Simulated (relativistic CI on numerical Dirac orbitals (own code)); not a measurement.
**Calculated levels, Es51+**

Calculated at this level of theory: Dirac-Coulomb-Breit CI, orbitals from a KLI potential per configuration, model QED, unscaled Slater integrals (own radial code, finite nucleus).

Configuration list (outside the closed core [Ar] 3d10): 4s²4p⁶4d¹⁰4f², 4s²4p⁶4d⁹4f³, 4s²4p⁵4d¹⁰4f³, 4s²4p⁶4d¹⁰4f5s, 4s²4p⁶4d¹⁰4f5p, 4s4p⁶4d¹⁰4f³, 4s²4p⁶4d¹⁰5s², 4s²4p⁶4d⁹4f²5s, 4s²4p⁶4d¹⁰4f5d, 4s²4p⁶4d¹⁰5s5p, 4s²4p⁶4d⁹4f5s², 4s²4p⁶4d¹⁰5p², 4s²4p⁶4d¹⁰5s5d, 4s²4p⁶4d¹⁰4f5f, 4s²4p⁶4d⁹4f²5p, 4p⁶4d¹⁰4f⁴. Levels of other configurations are missing.

```tsv
No.	Configuration	Term	J	E (eV)	%	Next component (%)
41	4d⁹4f³(2K°)	³H°	4	353.208	27	22 ¹G°
42	4d⁹4f³(4F°)	⁵G°	5	353.435	30	22 ³H°
43	4d⁹4f³(2K°)	³M°	9	353.606	32	25 ⁵L°
44	4d⁹4f³(2G°)	³H°	6	353.840	32	20 ³K°
45	4d⁹4f³(4F°)	³F°	2	354.201	27	17 ⁵S°
46	4d⁹4f³(2K°)	³I°	5	354.935	24	24 ³H°
47	4d⁹4f³(4S°)	⁵D°	4	354.935	27	22 ³F°
48	4d⁹4f³(2K°)	³M°	10	355.371	41	25 ³N°
49	4d⁹4f³(4I°)	³L°	7	355.382	30	29 ³I°
50	4d⁹4f³(4I°)	³K°	6	355.881	25	25 ³I°
51	4d⁹4f³(2G°)	³I°	7	356.020	41	23 ³K°
52	4d⁹4f³(2H°)	³F°	2	356.078	34	24 ⁵G°
53	4d⁹4f³(4G°)	⁵D°	1	356.224	34	32 ³D°
54	4d⁹4f³(4D°)	³P°	0	357.114	47	32 ⁵D°
55	4d⁹4f³(2K°)	¹I°	6	357.182	23	21 ³H°
56	4d⁹4f³(2K°)	³L°	8	357.348	33	32 ³K°
57	4d⁹4f³(4F°)	³H°	4	357.757	29	24 ³F°
58	4d⁹4f³(4F°)	³G°	3	358.342	23	19 ³D°
59	4d⁹4f³(4S°)	³D°	2	359.127	30	20 ¹D°
60	4d⁹4f³(4F°)	⁵H°	6	359.436	26	23 ³I°
61	4d⁹4f³(4F°)	³H°	5	360.609	27	21 ¹H°
62	4d⁹4f³(4F°)	³F°	2	360.965	40	19 ⁵G°
63	4d⁹4f³(2K°)	¹L°	8	361.398	29	25 ³K°
64	4d⁹4f³(2G°)	³D°	1	362.126	50	22 ⁵D°
65	4d⁹4f³(2D°)	³S°	1	362.717	28	18 ⁵D°
66	4d⁹4f³(2I°)	³G°	3	362.732	39	14 ¹F°
67	4d⁹4f³(2I°)	³H°	4	363.089	25	17 ¹G°
68	4d⁹4f³(4G°)	⁵I°	6	363.273	38	28 ³I°
69	4d⁹4f³(4G°)	⁵D°	0	363.759	57	26 ³P°
70	4d⁹4f³(4F°)	³G°	4	364.330	18	17 ³H°
```

Energies count from the lowest computed level; ° marks odd parity. Percentages are summed over parent terms; the parents shown are those of the largest component, closed shells are left out there.

The mean weight of the leading LS term, summed over parents, in these 30 levels is 32 %, and that of the leading jj configuration (from the same eigenvectors) 93 %, so jj coupling describes them better and the LS labels are nominal.

At this charge energies of transitions that change n are usually good to better than 1 %, and those within a shell (Δn = 0) to a few per cent.

LS names give the leading component of a level, which can be under half, so a name can repeat, a term be missing and a line seem to break the LS rules.

Cost: the calculation behind this took 2 s (wall time) on one thread (processor not recorded).
